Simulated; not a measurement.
Question: Fr III, 85 electrons, occupied as [Hg] 6p5. All-electron calculation, Dirac Kohn-Sham, XLYP, spin-unpolarised, spherical densities, point nucleus; open shells are shared between the two j in proportion to 2j + 1. Program: a radial shooting solver on a logarithmic mesh with Libxc functionals. Some entries of the table are withheld. Estimate them.

orbital     occ.  eigenvalue (Ry)  <1/r> (bohr^-1)  <r^2> (bohr^2)
1s1/2          2        -7441.178            111.7       0.0003051
2s1/2          2        -1360.821            27.89        0.004539
2p1/2          2        -1309.535            27.80        0.003164
2p3/2          4        -1095.559            21.37        0.004337
3s1/2          2        -336.4694            10.19         0.02936
3p1/2          2        -313.2683            10.09         0.02654
3p3/2          4        -264.7140            8.398         0.03276
3d3/2          4        -227.3398            8.301         0.02477
3d5/2          6        -217.2271            7.941         0.02644
4s1/2          2        -82.26026            4.351          0.1383
4p1/2          2        -72.00863            4.238             (1)
4p3/2          4        -59.72413            3.654             (2)
4d3/2          4        -43.21594            3.467          0.1710
4d5/2          6        -40.93186            3.340          0.1807
4f5/2          6              (3)            3.043          0.1839
4f7/2          8              (4)            2.996          0.1892
5s1/2          2        -17.40384            1.876          0.6296
5p1/2          2        -13.64244            1.760             (5)
5p3/2          4        -11.00591            1.546             (6)
5d3/2          4         -5.59255              (7)           1.176
5d5/2          6         -5.22632              (8)           1.253
6s1/2          2         -3.19756           0.7551           3.374
6p1/2    1.66667         -2.22925              (9)           4.435
6p3/2    3.33333         -1.85787             (10)           5.599

Answer: 
(1) 4p1/2 <r^2> (bohr^2): 0.1391
(2) 4p3/2 <r^2> (bohr^2): 0.1684
(3) 4f5/2 eigenvalue (Ry): -19.35012
(4) 4f7/2 eigenvalue (Ry): -18.79003
(5) 5p1/2 <r^2> (bohr^2): 0.6997
(6) 5p3/2 <r^2> (bohr^2): 0.8539
(7) 5d3/2 <1/r> (bohr^-1): 1.302
(8) 5d5/2 <1/r> (bohr^-1): 1.256
(9) 6p1/2 <1/r> (bohr^-1): 0.6532
(10) 6p3/2 <1/r> (bohr^-1): 0.5723

The run behind this took 0.21 s of wall time on one thread (processor not recorded).
